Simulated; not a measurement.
Sg2.1+, 103.9 electrons, occupied as [Kr] 4d10 4f14 5s1.9 5p6 5d10 5f14 6s2 6p6 6d3 7s1 (fractional occupations, a model configuration). Method: Dirac Kohn-Sham, PBE, spin-unpolarised, spherical densities, point nucleus; open shells are shared between the two j in proportion to 2j + 1; computed with a radial shooting solver on a logarithmic mesh with Libxc functionals.

Radial electron density D(r) = 4 pi r^2 rho(r):

r (bohr)  D(r) (e/bohr)
0.000756          40.05
0.001033          55.98
0.001411          76.57
0.001912          101.0
0.002612          128.9
0.003569          156.1
0.004876          176.2
0.006608          182.5
0.009027          173.4
0.01233           158.1
0.01685           157.6
0.02302           184.0
0.03119           210.8
0.04262           199.3
0.05822           174.4
0.07954           198.5
0.1078            207.2
0.1473            152.3
0.2012            155.4
0.2749            145.7
0.3725            76.83
0.5089            62.71
0.6952            52.30
0.9498            29.74
1.287             15.34
1.759             6.333
2.402             2.317
3.282            0.6873
4.448            0.1091
6.077          0.005297

D(r) has 5 maxima, at r = 0.00640, 0.0338, 0.0964, 0.230, 0.530 bohr, and minima at 0.0146, 0.0592, 0.167, 0.466 bohr, inside which lie 2.18, 10.62, 30.29, 63.74 electrons.

Run time: the calculation behind this needed 0.31 s on one thread (processor not recorded).
